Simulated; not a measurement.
Reactions of C3H7ClZn (`C[CH](C)[Zn][Cl]`).

Calculated with an electronic-structure code (gas phase, PBE0-D4/def2-TZVP geometries, no zero-point term in ΔE). CCSD(T)/CBS is the MP2 limit (def2-TZVPP, def2-QZVPP) plus CCSD(T) − MP2 in def2-TZVPP, frozen cores. This one scheme is used for every species. DFT in def2-TZVPP. Open shells (•) are unrestricted, without spin–orbit coupling. def2 core potentials past Kr. For Br, Ge, Sb, Se, Te outer-core shells are correlated without core-valence functions, which leaves a few kJ/mol of doubt a bond. Scalar relativity is left out up to krypton. Each species was taken in one conformer, which may not be the lowest. Close contacts that the SMILES don't draw, and that count in the energies: Zn···O 2.19 Å in `O=C[Se][Zn][Cl]`.

```tsv
reaction	CCSD(T)/CBS(def2) (eV)
`C[CH](C)[Zn][Cl]` + H–F → `C[CH](C)[Zn][F]` + HCl	0.64
`C[CH](C)[Zn][Cl]` + CH₃SH → `C[S][Zn][Cl]` + `CCC`	-1.16
`C[CH](C)[Zn][Cl]` + HBr → `[Cl][Zn][Br]` + `CCC`	-1.82
`C[CH](C)[Zn][Cl]` → `C[CH]C`• + `[Cl][Zn]`•	2.90
`C[CH](C)[Zn][Cl]` + `[CH3][Zn][TeH]` → `[CH3][Zn][Te]C` + `C[CH2][Zn][Cl]`	?
`C[CH](C)[Zn][Cl]` + `[OH][Sb]([F])[F]` → `C[O][Sb]([F])[F]` + `C[CH2][Zn][Cl]`	?
`C[CH](C)[Zn][Cl]` → `C[CH2][Zn][Cl]` + `[CH2]` (triplet)	4.44
`C[CH](C)[Zn][Cl]` + `CSC` → `C[S][Zn][CH](C)C` + `CCl`	0.88
`C[CH](C)[Zn][Cl]` + `O=C[Se][GeH3]` → `O=C[Se][Zn][Cl]` + `C[CH](C)[GeH3]`	-0.85
`C[CH](C)[Zn][Cl]` + H₂S → `[SH][Zn][Cl]` + `CCC`	?
```

Question: Fill in the missing values. (An estimate is asked.)

Answer: Computed: `C[CH](C)[Zn][Cl]` + `[CH3][Zn][TeH]` → `[CH3][Zn][Te]C` + `C[CH2][Zn][Cl]`: -0.04 eV; `C[CH](C)[Zn][Cl]` + `[OH][Sb]([F])[F]` → `C[O][Sb]([F])[F]` + `C[CH2][Zn][Cl]`: +0.47 eV; `C[CH](C)[Zn][Cl]` + H₂S → `[SH][Zn][Cl]` + `CCC`: -1.28 eV.

Largest T1 diagnostic: 0.017, for `[Cl][Zn]`•.

Wall-clock times of runs on species here (2 to 16 atoms): PBE0-D4/def2-TZVPP single point (25 runs), 0.15 to 10 s each on 2 to 8 threads, plus one NVIDIA H100 GPU for one of the runs; PBE0-D4/def2-TZVP vibrational analysis (24 runs), 1.2 s to 12 min each on 2 to 8 threads, plus one NVIDIA H100 GPU for one of the runs. They ran on various AMD EPYC, Arm Neoverse and Intel Xeon processors (where recorded). Some hosts and some GPUs were shared, and the program was a development build.
